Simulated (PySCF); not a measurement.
**A series of derivatives of CC(F)C1CC[SiH2]1**

Parent skeleton `[CH3:1][CH:2]([F:3])[CH:4]1[CH2:5][CH2:6][SiH2:7]1`; one hydrogen on atom 7 is replaced by X. Hydrogens on one atom are averaged.

PySCF 2.14 calculation with geometry: GFN2-xTB and shielding tensors at PBE0/pcSseg-1 (GIAO); no solvent, a single conformation, non-relativistic Hamiltonian, one averaged value for each set of equivalent atoms.

Referencing at the same level of theory: TMS for 13C, 29Si, 1H; 19F against CFCl3.

Parent (X = H): C1 23.9, C2 93.4, F3 -207.9, C4 38.5, C5 25.7, C6 5.7, Si7 -37.8, H(C1) 1.16, H(C2) 4.76 ppm. Effects are Δδ = δ(X) − δ(H), positive for deshielding.

Known members:
```json
{"X": "PH2", "C1": "-1.4", "C2": "+3.2", "F3": "+15.6", "C4": "-2.2", "C5": "-2.0", "C6": "+4.8", "Si7": "+32.0", "H(C1)": "+0.07", "H(C2)": "+0.03"}
{"X": "CHCl2", "C1": "+1.4", "C2": "+5.9", "F3": "+6.0", "C4": "+6.5", "C5": "-0.9", "C6": "+11.7", "Si7": "+35.4", "H(C1)": "+0.27", "H(C2)": "+0.18"}
{"X": "OCH3", "C1": "-1.0", "C2": "+1.8", "F3": "+20.9", "C4": "+10.3", "C5": "-7.2", "C6": "+13.1", "Si7": "+33.9", "H(C1)": "+0.15", "H(C2)": "+0.20"}
{"X": "CH3", "C1": "-0.6", "C2": "+3.8", "F3": "+12.6", "C4": "+3.1", "C5": "-2.9", "C6": "+5.6", "Si7": "+34.1", "H(C1)": "+0.07", "H(C2)": "-0.10"}
{"X": "CHF2", "C1": "-2.1", "C2": "+0.4", "F3": "-5.1", "C4": "-0.4", "C5": "-4.9", "C6": "+3.4", "Si7": "+28.4", "H(C1)": "+0.11", "H(C2)": "+0.26"}
```

Four more derivatives gave (Δδ, ppm):
```tsv
compound	C1	C2	F3	C4	C5	C6	Si7	H(C1)	H(C2)
1	-2.6	-0.4	-2.2	+3.4	-4.8	+5.9	-1.9	+0.12	+0.15
2	-1.8	-0.5	-2.8	+9.0	-11.2	+13.2	+39.3	+0.08	+0.25
3	+1.0	+1.3	+13.6	+6.2	-4.5	+15.4	+31.3	+0.20	+0.02
4	-1.6	-0.2	+13.5	+0.6	-1.4	+4.3	+16.7	+0.07	+0.39
```

Question: Their substituents are CN, COOH, NHSiH3, OH. Which is which?

Answer: 1: X = CN (C[C@@H](F)[C@@H]1CC[Si@H]1C#N); 2: X = OH (C[C@@H](F)[C@@H]1CC[Si@H]1O); 3: X = NHSiH3 (C[C@@H](F)[C@@H]1CC[Si@@H]1N[SiH3]); 4: X = COOH (C[C@@H](F)[C@H]1CC[Si@H]1C(=O)O).

Unscaled 19F shifts against computed CFCl3 carry errors that often reach 10 to 50 ppm.

Run times: 10 timed runs behind this (PBE0/pcSseg-1 NMR shielding; inputs of 18 to 23 atoms) took 48 s to 1.7 min of wall time each (median 78 s), on one thread of Arm Neoverse N1 or Arm Neoverse V1. The hosts were shared with other jobs.
